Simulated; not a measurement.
Reactions of CH₅FO₂Si (`OC(O)(F)[SiH3]`).

Computed with an electronic-structure code on PBE0-D4/def2-TZVP structures; ΔE is electronic, products minus reactants. CBS: MP2 limit from def2 TZ/QZ plus the TZ coupled-cluster correction, frozen cores. This one scheme is used for every species. DFT in def2-TZVPP. For Ge outer-core shells are correlated without core-valence functions, which leaves a few kJ/mol of doubt a bond. Scalar relativity is left out up to krypton. One conformer a species, not always the lowest.

| reaction | HF/CBS(def2) (kJ/mol) | CCSD/CBS(def2) (kJ/mol) | PBE-D4 (kJ/mol) |
| --- | --- | --- | --- |
| `OC(O)(F)[SiH3]` + `C=CS` → `C=CS[SiH3]` + `OC(O)F` | -98 | -89 | -84 |
| `OC(O)(F)[SiH3]` + `O[SiH3]` → `OC(O)(F)O[SiH3]` + SiH₄ | -38 | -14 | -8 |
| `OC(O)(F)[SiH3]` + `[OH][GeH3]` → `[SiH3][O][GeH3]` + `OC(O)F` | -167 | -140 | -116 |
| `OC(O)(F)[SiH3]` + `C[O][AlH][SH]` → `C[O][AlH][S][SiH3]` + `OC(O)F` | -103 | -96 | -89 |
| `OC(O)(F)[SiH3]` + `O[SiH2]S` → `O[SiH2]S[SiH3]` + `OC(O)F` | -103 | -96 | -91 |

(1) Give the CCSD(T)/CBS values in the same order. (An estimate is asked.)

Largest T1 diagnostic: 0.013, for `OC(O)(F)[SiH3]`.

Answers

(1) The program gave: -89, -12, -135, -95, -96 kJ/mol.

Wall-clock times of runs on species here (5 to 12 atoms): PBE-D4/def2-TZVPP single point (13 runs), 0.4 to 4.4 s each; PBE0-D4/def2-TZVP vibrational analysis (9 runs), 9 s to 3.6 min each. They ran on 2 to 4 threads of various AMD EPYC, Arm Neoverse and Intel Xeon processors (where recorded). Some hosts were shared with other jobs. The program was a development build.
